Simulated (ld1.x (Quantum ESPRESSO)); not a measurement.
Cutoff test, einsteinium (Es), TM

- Element: Es (Z = 99)
- Generator: ld1.x (Quantum ESPRESSO) 7.5
- Type: norm-conserving Troullier–Martins (Kleinman–Bylander form)
- Functional: PBE
- Relativity: scalar-relativistic
- Frozen core: [Rn]
- Valence charge: 13
- Reference configuration: 5f11 6d0 7s1 7p1
- Partial waves: 7s (bound): rc 2.90 bohr; 6d (bound, empty): rc 3.55 bohr; 5f (bound): rc 1.50 bohr; 7p (bound): rc 3.20 bohr
- Local potential: the p channel
- Core correction: Bessel-smoothed model core, default radius (core density twice the valence density)

The pseudo-atom Hamiltonian at the reference potential is diagonalised in spherical Bessel functions j_l(qr) that vanish at 20 bohr, with q² up to the cutoff. All-electron valence levels (Ry): 7s -0.3780, 6d -0.1388, 5f -0.4708, 7p -0.1214.

Task: How do the lowest levels (Ry) of each channel move with the cutoff, and are there ghosts?

Result:

```json
{"cutoff (Ry)": "8", "s #1": "-2.7312", "s #2": "-0.3763", "d #1": "-0.1268", "f #1": "0.0687", "p #1": "-0.1180", "p #2": "0.0234", "Σ f·Δε (mRy)": "5939.5"}
{"cutoff (Ry)": "21", "s #1": "-2.7667", "s #2": "-0.3780", "d #1": "-0.1388", "f #1": "0.0687", "p #1": "-0.1213", "p #2": "0.0218", "Σ f·Δε (mRy)": "5934.4"}
{"cutoff (Ry)": "45", "s #1": "-2.7690", "s #2": "-0.3780", "d #1": "-0.1388", "f #1": "0.0687", "p #1": "-0.1214", "p #2": "0.0217", "Σ f·Δε (mRy)": "5934.1"}
{"cutoff (Ry)": "90", "s #1": "-2.7691", "s #2": "-0.3780", "d #1": "-0.1388", "f #1": "-0.3723", "p #1": "-0.1214", "p #2": "0.0217", "Σ f·Δε (mRy)": "1083.5"}
{"cutoff (Ry)": "160", "s #1": "-2.7691", "s #2": "-0.3780", "d #1": "-0.1388", "f #1": "-0.4706", "p #1": "-0.1214", "p #2": "0.0217", "Σ f·Δε (mRy)": "1.6"}
{"cutoff (Ry)": "300", "s #1": "-2.7691", "s #2": "-0.3780", "d #1": "-0.1388", "f #1": "-0.4708", "p #1": "-0.1214", "p #2": "0.0217", "Σ f·Δε (mRy)": "0.0"}
{"cutoff (Ry)": "400", "s #1": "-2.7691", "s #2": "-0.3780", "d #1": "-0.1388", "f #1": "-0.4708", "p #1": "-0.1214", "p #2": "0.0217", "Σ f·Δε (mRy)": "0.0"}
```

Result: ghost state, extra bound levels that the all-electron valence spectrum of the same l lacks: s at -37.7 eV (a true bound ghost makes a file unfit for plane-wave use); 10 mRy is reached at 140 Ry and 1 mRy at 230 Ry.

Its largest configuration-test error is -1071 meV.

Cost: the calculation behind this needed 4 s of wall time on one thread (processor not recorded).
